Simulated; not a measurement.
Molecule: C2HF4 (charge -1, singlet). It need not be the lowest isomer of its formula. Whether it binds its extra electron was not tested at this geometry. 
Coordinates optimised at B3LYP-D3(BJ)/def2-TZVP:
```xyz
7

F      1.8663     0.7347     0.0941
C      1.0669    -0.2863    -0.5697
C     -0.2899    -0.1469    -0.0819
F     -0.5450    -0.1726     1.3352
F     -1.0850    -1.1631    -0.5438
F     -0.9156     1.0284    -0.4284
H      1.4515    -1.2465    -0.2052
```
Charge -1, spin multiplicity 1.

Total electronic energies in hartree. Cores are frozen in the correlated levels unless marked. No spin-orbit coupling. No relativistic terms. CBS(X,Y): correlation extrapolated as X^-3; Hartree-Fock from the larger set. The bracket is a focal-point correction in the basis named.

| level | program | energy (Eh) |
|---|---|---|
| HF/cc-pwCVTZ | unnamed code | -474.19940 |
| BLYP-D4/def2-TZVPD | unnamed code + dftd4 | -476.34645 |
| PBE0/def2-TZVP | unnamed code | -475.90634 |
| BHLYP-D3(BJ)/def2-TZVPD | unnamed code + dftd3 | -476.18887 |
| LC-wPBE/def2-TZVPD | unnamed code | -476.11974 |
| B2GP-PLYP/def2-TZVPD | unnamed code | -476.03164 |
| B2PLYP-D4/def2-TZVPD | unnamed code + dftd4 | -476.11354 |
| RI-MP2/cc-pVTZ | unnamed code | -475.53229 |
| SCS-MP2/6-31G* | unnamed code | -474.90604 |
| SCS-MP2/aug-cc-pVDZ | unnamed code | -475.14994 |
| SCS-MP2/cc-pVTZ | unnamed code | -475.49574 |
| CCSD(T)/STO-3G | unnamed code | -467.51428 |
| CCSD(T)/aug-cc-pVTZ | unnamed code | -475.64145 |
| RI-MP2/CBS(aug-cc-pVTZ,aug-cc-pVQZ)+[CCSD(T)-MP2]/aug-cc-pVQZ | unnamed code | -475.8391 |
| CCSD(T)/CBS(aug-cc-pVTZ,aug-cc-pVQZ) | unnamed code | -475.8355 |

Totals of different functionals don't rank their quality; only differences between species are comparable.
